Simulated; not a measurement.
**Two structures, one formula**

The two ends of one reaction step of CH$_{10}$OSi$_{2}$, closed shell (PBE0-D4/def2-TZVP).

A:

Si1  (-0.515, -1.050, 0.373)
Si2  (-0.456, 1.078, 1.359)
H3  (-1.571, -1.859, 1.051)
H4  (0.780, -1.742, 0.636)
C5  (-0.859, -0.965, -1.466)
H6  (2.102, 1.647, -0.545)
O7  (2.002, 0.697, -0.640)
H8  (0.772, 1.267, 2.184)
H9  (-1.624, 1.306, 2.258)
H10  (-0.481, 2.152, 0.326)
H11  (-0.898, -1.968, -1.899)
H12  (-0.065, -0.400, -1.958)
H13  (-1.814, -0.473, -1.661)
H14  (2.626, 0.312, -0.019)
(Å)

B:

| atom | x (Å) | y (Å) | z (Å) |
| --- | --- | --- | --- |
| Si1 | 0.6980 | -1.3799 | -0.1404 |
| Si2 | -0.7345 | 2.0667 | 1.4446 |
| H3 | 0.1866 | -0.9408 | 1.1823 |
| H4 | 0.9394 | -2.8517 | -0.1036 |
| C5 | -0.5382 | -1.0012 | -1.4804 |
| H6 | 0.3682 | 1.9911 | 0.4541 |
| O7 | 2.1218 | -0.5676 | -0.3365 |
| H8 | -0.2705 | 1.5521 | 2.7564 |
| H9 | -1.8832 | 1.2535 | 0.9689 |
| H10 | -1.1695 | 3.4795 | 1.5938 |
| H11 | -1.4832 | -1.5131 | -1.2770 |
| H12 | -0.1820 | -1.3358 | -2.4583 |
| H13 | -0.7380 | 0.0712 | -1.5369 |
| H14 | 2.6849 | -0.8239 | -1.0672 |

Program: an electronic-structure code. Basis: def2-TZVPP. Cores are frozen in the correlated methods. B3LYP uses VWN-RPA correlation.

(1) Which structure is lower at CCSD(T), and by how much? (An estimate is asked for; the value comes from the calculation.)

T1 diagnostic: at most 0.011.

Results:

(1) Computed: B, by 0.875 eV (electronic energy, against the other). By their contacts, A is a complex of CH₈Si₂ ([CH3][SiH2][SiH3]) + H₂O and B is a complex of CH₆OSi ([CH3][SiH2][OH]) + SiH₄.

All methods give the same order:

```json
{"method": "SPW92", "E(B) − E(A) (eV)": "-0.645"}
{"method": "PBE-D4", "E(B) − E(A) (eV)": "-0.644"}
{"method": "BLYP-D4", "E(B) − E(A) (eV)": "-0.837"}
{"method": "r2SCAN-D4", "E(B) − E(A) (eV)": "-0.817"}
{"method": "B97M-V", "E(B) − E(A) (eV)": "-0.821"}
{"method": "PBE0-D4", "E(B) − E(A) (eV)": "-0.709"}
{"method": "B3LYP-D4", "E(B) − E(A) (eV)": "-0.879"}
{"method": "r2SCAN0-D4", "E(B) − E(A) (eV)": "-0.839"}
{"method": "BHLYP-D4", "E(B) − E(A) (eV)": "-0.960"}
{"method": "CAM-B3LYP-D4", "E(B) − E(A) (eV)": "-0.950"}
{"method": "wB97X-V", "E(B) − E(A) (eV)": "-0.858"}
{"method": "wB97M-V", "E(B) − E(A) (eV)": "-0.893"}
{"method": "B2PLYP", "E(B) − E(A) (eV)": "-0.944"}
{"method": "PBE-QIDH", "E(B) − E(A) (eV)": "-0.833"}
{"method": "RPA on PBE", "E(B) − E(A) (eV)": "-0.903"}
{"method": "HF", "E(B) − E(A) (eV)": "-1.163"}
{"method": "MP2", "E(B) − E(A) (eV)": "-0.935"}
{"method": "CCSD", "E(B) − E(A) (eV)": "-0.913"}
{"method": "CCSD(T)", "E(B) − E(A) (eV)": "-0.875"}
```

Labels in which every atom is bracketed show which atoms are joined, not bond orders.

For scale, one of the runs: CCSD(T)/def2-TZVPP, 286 basis functions, launched by `dft run in.yaml --threads 8 --pin off --events-out ev --progress --plain --max-ram 19148MiB`. Hardware: 8 CPU threads of an Arm Neoverse V2, shared host. Wall time 86 s; peak host memory 8.2 GiB.
